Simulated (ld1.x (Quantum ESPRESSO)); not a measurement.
**Building the RRKJ potential for samarium (PBE, scalar-relativistic).**

| Quantity | Value |
| --- | --- |
| Element | samarium (Sm) |
| Generator | ld1.x (Quantum ESPRESSO) 7.5 |
| Type | norm-conserving RRKJ (Kleinman–Bylander form) |
| Functional | PBE |
| Relativity | scalar-relativistic |
| Frozen core | [Kr] 4d10 |
| Valence charge | 16 |
| Reference configuration | 4f6 5s2 5p6 5d0 6s2 6p0 |
| Partial waves | 5p (bound): rc 2.80 bohr; 5d (bound, empty): rc 3.50 bohr; 4f (bound): rc 0.75 bohr; 5s (bound): rc 2.00 bohr |
| Local potential | the s channel |
| Core correction | none |
| rho0 | 0.001 |

Occupied shells without a wave of their own: 6s. They enter only through the test configuration that unscreens the potential.

What the tests gave:

* Cutoffs needed: over 300 Ry and over 300 Ry (the cutoffs (Ry, on a coarse ladder) from which the occupation-weighted sum of valence levels, in a spherical-Bessel basis at the reference potential, stays within 10 and 1 mRy of its value at 400 Ry)
* Ghost test: no extra level below or beside the all-electron valence levels (p, d, f, s tested) (spherical-Bessel basis up to 400 Ry, 20 bohr box)
* Configuration tests: no test is counted, since the test run did not reproduce the reference configuration

The potential misses its own reference levels by up to 0.4 eV.

Generation and tests took about 3.2 s on one core of a shared server CPU.
